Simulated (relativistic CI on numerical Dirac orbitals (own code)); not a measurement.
**Forbidden lines of No³³⁺**

Calculated at this level of theory: Dirac-Coulomb-Breit CI, separate exchange-only KLI orbitals for each configuration, QED by a radiative potential, unscaled Slater integrals (own radial code, finite nucleus).

Configurations in the expansion (outside the closed core [Kr] 4d10 4f14): 5s2 5p6 5d, 5s2 5p6 5f, 5s2 5p5 5d2, 5s2 5p6 5g, 5s2 5p6 6s, 5s 5p6 5d2, 5s2 5p5 5d 5f, 5s2 5p6 6p, 5s2 5p5 5d 5g, 5s 5p6 5d 5f, 5s2 5p6 6d, 5s2 5p5 5d 6s, 5s 5p6 5d 5g, 5s2 5p6 6f, 5s2 5p5 5d 6p, 5s2 5p6 7s, 5s2 5p6 7p, 5s2 5p6 6g, 5s 5p6 5f 6s, 5p6 5d3, 5p5 5d4, 5p5 5d3 5f, 5p6 5d 5f2, 5p6 5f3, 5p5 5d2 5f2, 5p6 5f2 5g, 5p6 5f2 6s, 5p5 5d 5f3, 5s 5p6 5f2, 5s 5p5 5f3. Double excitations out of closed p, d and f shells are left out; levels of such configurations are missing from the list, as are those of other unlisted configurations, and high levels can miss mixing partners. These lack a partner that the ground configuration has and come out too high: 5s2 5p5 5d 5g, 5s2 5p5 5d 6s, 5s2 5p5 5d 6p, 5s2 5p6 6p, 5s2 5p6 6d.

| λ vac (nm) | Lower | Upper | Type | A (s⁻¹) | E lower (10³ cm⁻¹) | E upper (10³ cm⁻¹) |
| --- | --- | --- | --- | --- | --- | --- |
| 5.1841 | 5s2 5p5 5d2 4D°_5/2 [8] | 5s2 5p5 5d 6s 4F°_9/2 [140] | E2 | 2.23e+07 | 1218.7 | 3147.7 |
| 5.2363 | 5s2 5p5 5d2 4G°_9/2 [9] | 5s2 5p5 5d 6s 4F°_9/2 [140] | E2 | 3.91e+07 | 1237.9 | 3147.7 |
| 5.2414 | 5s2 5p5 5d2 2G°_7/2 [6] | 5s2 5p5 5d 6s 2F°_7/2 [128] | E2 | 5.99e+07 | 1082.6 | 2990.5 |
| 5.2464 | 5s2 5p5 5d2 4F°_7/2 [10] | 5s2 5p5 5d 6s 4F°_9/2 [140] | E2 | 3.89e+07 | 1241.6 | 3147.7 |
| 5.2580 | 5s2 5p6 5d 2D_3/2 [1] | 5s2 5p6 6s 2S_1/2 [34] | E2 | 1.34e+08 | 0.0 | 1901.9 |
| 5.2877 | 5s2 5p5 5d2 4P°_5/2 [12] | 5s2 5p5 5d 6s 4F°_9/2 [140] | E2 | 1.28e+07 | 1256.5 | 3147.7 |
| 5.3078 | 5s2 5p5 5d2 2H°_11/2 [13] | 5s2 5p5 5d 6s 4F°_9/2 [140] | E2 | 3.79e+07 | 1263.7 | 3147.7 |
| 5.7910 | 5s2 5p5 5d2 2H°_11/2 [13] | 5s2 5p5 5d 6s 2F°_7/2 [128] | E2 | 7.10e+07 | 1263.7 | 2990.5 |
| 5.7970 | 5s2 5p5 5d2 4G°_11/2 [22] | 5s2 5p5 5d 6s 4F°_9/2 [140] | E2 | 5.98e+07 | 1422.7 | 3147.7 |
| 5.8253 | 5s2 5p6 5d 2D_5/2 [2] | 5s2 5p6 6s 2S_1/2 [34] | E2 | 1.46e+08 | 185.2 | 1901.9 |
| 5.8675 | 5s2 5p5 5d2 2F°_7/2 [25] | 5s2 5p5 5d 6s 4F°_9/2 [140] | E2 | 8.62e+06 | 1443.4 | 3147.7 |
| 5.8983 | 5s2 5p5 5d2 4F°_9/2 [26] | 5s2 5p5 5d 6s 4F°_9/2 [140] | E2 | 1.08e+07 | 1452.3 | 3147.7 |
| 6.5683 | 5s2 5p5 5d2 2H°_11/2 [13] | 5s2 5p5 5d 5f 4I_15/2 [85] | M2 | 4.68e+03 | 1263.7 | 2786.2 |
| 7.3341 | 5s2 5p5 5d2 4G°_11/2 [22] | 5s2 5p5 5d 5f 4I_15/2 [85] | M2 | 1.75e+04 | 1422.7 | 2786.2 |
| 7.8921 | 5s2 5p6 5d 2D_5/2 [2] | 5s2 5p5 5d2 4F°_9/2 [26] | M2 | 8.13e+03 | 185.2 | 1452.3 |
| 8.8603 | 5s2 5p5 5d 5f 4I_15/2 [85] | 5s2 5p5 5d 5f 2I_13/2 [209] | M1 | 1.22e+07 | 2786.2 | 3914.8 |
| 8.9949 | 5s2 5p5 5d2 4G°_11/2 [22] | 5s2 5p5 5d2 2G°_9/2 [48] | E2 | 1.41e+06 | 1422.7 | 2534.4 |
| 8.9949 | 5s2 5p5 5d2 4G°_11/2 [22] | 5s2 5p5 5d2 2G°_9/2 [48] | M1 | 1.25e+07 | 1422.7 | 2534.4 |
| 9.1619 | 5s2 5p5 5d2 2H°_11/2 [13] | 5s2 5p5 5d2 2H°_9/2 [43] | E2 | 1.36e+06 | 1263.7 | 2355.2 |
| 9.1619 | 5s2 5p5 5d2 2H°_11/2 [13] | 5s2 5p5 5d2 2H°_9/2 [43] | M1 | 1.21e+07 | 1263.7 | 2355.2 |
| 9.2100 | 5s2 5p5 5d2 2G°_7/2 [14] | 5s2 5p5 5d2 2H°_9/2 [43] | E2 | 7.47e+05 | 1269.4 | 2355.2 |
| 9.2100 | 5s2 5p5 5d2 2G°_7/2 [14] | 5s2 5p5 5d2 2H°_9/2 [43] | M1 | 8.36e+05 | 1269.4 | 2355.2 |
| 9.2413 | 5s2 5p5 5d2 4F°_9/2 [26] | 5s2 5p5 5d2 2G°_9/2 [48] | E2 | 1.88e+06 | 1452.3 | 2534.4 |
| 9.2413 | 5s2 5p5 5d2 4F°_9/2 [26] | 5s2 5p5 5d2 2G°_9/2 [48] | M1 | 6.01e+06 | 1452.3 | 2534.4 |
| 9.4413 | 5s2 5p5 5d2 2F°_7/2 [16] | 5s2 5p5 5d2 2H°_9/2 [43] | E2 | 8.82e+05 | 1296.0 | 2355.2 |
| 9.4413 | 5s2 5p5 5d2 2F°_7/2 [16] | 5s2 5p5 5d2 2H°_9/2 [43] | M1 | 1.10e+06 | 1296.0 | 2355.2 |
| 9.4645 | 5s2 5p5 5d 5f 4H_13/2 [102] | 5s2 5p5 5d 5f 2I_13/2 [209] | M1 | 5.00e+06 | 2858.2 | 3914.8 |
| 9.5918 | 5s2 5p5 5d2 2G°_9/2 [19] | 5s2 5p5 5d2 2H°_9/2 [43] | E2 | 1.46e+06 | 1312.6 | 2355.2 |
| 9.5918 | 5s2 5p5 5d2 2G°_9/2 [19] | 5s2 5p5 5d2 2H°_9/2 [43] | M1 | 5.49e+06 | 1312.6 | 2355.2 |
| 9.7822 | 5s2 5p5 5d2 2F°_7/2 [28] | 5s2 5p5 5d2 2G°_9/2 [48] | E2 | 9.30e+05 | 1512.1 | 2534.4 |
| 9.7822 | 5s2 5p5 5d2 2F°_7/2 [28] | 5s2 5p5 5d2 2G°_9/2 [48] | M1 | 1.23e+06 | 1512.1 | 2534.4 |
| 10.049 | 5s2 5p5 5d2 2F°_5/2 [20] | 5s2 5p5 5d2 2H°_9/2 [43] | E2 | 5.95e+05 | 1360.1 | 2355.2 |
| 43.481 | 5s2 5p5 5d2 2G°_7/2 [6] | 5s2 5p5 5d2 2G°_9/2 [19] | M1 | 5.41e+03 | 1082.6 | 1312.6 |
| 46.651 | 5s2 5p5 5d2 4G°_9/2 [9] | 5s2 5p5 5d2 4F°_9/2 [26] | M1 | 2.24e+04 | 1237.9 | 1452.3 |
| 47.467 | 5s2 5p5 5d2 4F°_7/2 [10] | 5s2 5p5 5d2 4F°_9/2 [26] | M1 | 4.95e+04 | 1241.6 | 1452.3 |
| 53.022 | 5s2 5p5 5d2 2H°_11/2 [13] | 5s2 5p5 5d2 4F°_9/2 [26] | M1 | 4.47e+03 | 1263.7 | 1452.3 |
| 53.990 | 5s2 5p6 5d 2D_3/2 [1] | 5s2 5p6 5d 2D_5/2 [2] | M1 | 6.81e+04 | 0.0 | 185.2 |
| 54.136 | 5s2 5p5 5d2 4G°_9/2 [9] | 5s2 5p5 5d2 4G°_11/2 [22] | M1 | 8.03e+04 | 1237.9 | 1422.7 |
| 54.674 | 5s2 5p5 5d2 2G°_7/2 [14] | 5s2 5p5 5d2 4F°_9/2 [26] | M1 | 4.84e+04 | 1269.4 | 1452.3 |
| 62.908 | 5s2 5p5 5d2 2H°_11/2 [13] | 5s2 5p5 5d2 4G°_11/2 [22] | M1 | 2.78e+04 | 1263.7 | 1422.7 |
| 64.389 | 5s2 5p5 5d2 2G°_7/2 [6] | 5s2 5p5 5d2 4G°_9/2 [9] | M1 | 7.06e+04 | 1082.6 | 1237.9 |
| 71.592 | 5s2 5p5 5d2 2G°_9/2 [19] | 5s2 5p5 5d2 4F°_9/2 [26] | M1 | 1.42e+04 | 1312.6 | 1452.3 |
| 83.060 | 5s2 5p5 5d 5f 4I_13/2 [66] | 5s2 5p5 5d 5f 4I_15/2 [85] | M1 | 3.51e+04 | 2665.8 | 2786.2 |
| 90.876 | 5s2 5p5 5d2 2G°_9/2 [19] | 5s2 5p5 5d2 4G°_11/2 [22] | M1 | 2.56e+03 | 1312.6 | 1422.7 |
| 140.86 | 5s2 5p5 5d2 4F°_7/2 [10] | 5s2 5p5 5d2 2G°_9/2 [19] | M1 | 8.23e+02 | 1241.6 | 1312.6 |

Terms are leading LS components. Brackets give the number of a level in order of energy, since labels repeat. The list gives strong lines, with weight on those to low levels, among the lowest 400 of 7543 levels, so that lines to higher ones, which can be the strongest, are missing. Levels whose partners in the same complex of configurations lie outside the list can be far off, and so can their lines. Rates are taken at the computed energies, electric ones in the length gauge.

At this charge energies of transitions that change n are usually good to better than 1 %, and those within a shell (Δn = 0) to a few per cent.

LS names give the leading component of a level, which can be under half, so a name can repeat, a term be missing and a line seem to break the LS rules.

The calculation behind this took 24 s of wall time on one thread of Arm Neoverse N1. The host was shared, so the time is rough.
